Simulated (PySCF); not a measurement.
Molecule: `InChI=1S/C7H8Se/c1-3-4-5-6-7(2)8/h3H,1,6H2,2H3`.

Cartesian coordinates in Å; atom numbers follow the order of the lines, from 1:
```xyz
16

C     3.5052    0.7525    0.4624
C     2.3149    0.4018    0.9357
C     1.1730    0.2358    0.1250
C     0.1980    0.0952   -0.5673
C    -0.9802   -0.0902   -1.3844
C    -2.1785   -0.5991   -0.6391
C    -2.1868   -0.4262    0.8340
Se   -3.5243   -1.3451   -1.5144
H     4.3567    0.8693    1.1102
H     3.6637    0.9327   -0.5878
H     2.1617    0.2209    1.9932
H    -0.7526   -0.7599   -2.2207
H    -1.2535    0.8760   -1.8305
H    -1.4207   -1.0665    1.2761
H    -1.9307    0.6004    1.0993
H    -3.1537   -0.6886    1.2559
```

Frames of a GFN2-xTB Langevin trajectory at 400 K; GIAO PBE0/pcSseg-1 shieldings in PySCF 2.14.0 with density-fitted response routines, gas phase, non-relativistic; equivalent atoms averaged within each frame.

Referencing at the same level of theory: TMS for ¹³C (σ = 186.93 ppm) and ¹H (σ = 31.72 ppm); ⁷⁷Se (σ = 1758.31 ppm) against Me2Se. The references are static minima.

Task: How do the shifts (ppm) fluctuate along the trajectory?

Result: 
```
         time (fs)     C6     C1     C2     C3     C4    C5    C7   Se8   H10   H11
optimised geometry  301.5  135.4  124.2   93.5   97.1  47.9  48.9  2339  6.05  6.18
               250  307.8  145.1  128.8   94.6   93.5  48.7  45.2  2293  6.82  6.57
               425  302.2  141.3  122.3   97.6  105.4  46.6  64.2  2318  6.23  5.21
               625  321.5  137.9  123.9   99.2   96.8  55.4  43.5  2510  6.57  5.32
               800  312.0  137.2  125.9   96.5  101.5  52.3  42.6  2450  6.04  5.96
              1000  316.1  139.8  127.5  103.0   90.6  44.9  45.4  2622  7.22  5.97
    mean of frames  311.9  140.2  125.7   98.2   97.6  49.6  48.2  2439  6.58  5.80
standard deviation    7.4    3.2    2.6    3.2    6.0   4.3   9.0   137  0.47  0.55
```

5 frames give an uncertainty of the mean of about the standard deviation over 2.2 at best, since frames this close in time may not be independent; classical motion lacks zero-point vibration, and the reference would need the same averaging.

Time and hardware: 6 timed runs behind this (PBE0/pcSseg-1 NMR shielding; inputs of 16 atoms) took 74 to 91 s of wall time each (median 80 s), on one thread of Intel Xeon at 2.5 GHz (where recorded). Some hosts were shared, so the times are rough.
